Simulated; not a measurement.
Valence configurations of Cf+ (all share [Rn]). All-electron calculation, Dirac Kohn-Sham, PBE, spin-unpolarised, spherical densities, finite nucleus; open shells fill j = l - 1/2 first; Fermi nuclear charge, rms radius 5.84 fm (estimated from 0.836 A^(1/3) + 0.57 fm). Program: a radial shooting solver on a logarithmic mesh with Libxc functionals. Energies are relative to 5f10 7s1; eigenvalues in eV.

valence,E (eV),e(5f5/2),e(5f7/2),e(6d3/2),e(7p1/2),e(7p3/2)
5f10 7s1,0.000,-11.274,-9.664,-,-,-
5f10.5 7s0.5,0.268,-8.835,-7.277,-,-,-
5f11,1.325,-6.697,-5.190,-,-,-
5f10 7s0.5 7p0.5,1.712,-11.840,-10.229,-,-6.233,-
5f9 7s2,2.252,-16.754,-15.042,-,-,-
5f9.5 7s1 7p0.5,2.456,-14.489,-12.826,-,-6.704,-
5f10 6d1,2.611,-10.121,-8.517,-6.098,-,-
5f10 7p1,3.444,-12.397,-10.784,-,-6.532,-
5f9 7s1.5 7p0.5,4.192,-17.300,-15.587,-,-7.169,-
5f8 7s0.5 7p2.5,20.666,-25.657,-23.835,-,-9.172,-7.460

NIST lists [Rn] 5f10 7s1 as the ground configuration; this level of theory agrees among the configurations tried. The energies are those of spherical spin-averaged densities, not of single terms.

Time and hardware: 10 timed runs behind this needed 0.18 to 0.21 s of wall time each (median 0.21 s), on one thread (processor not recorded).
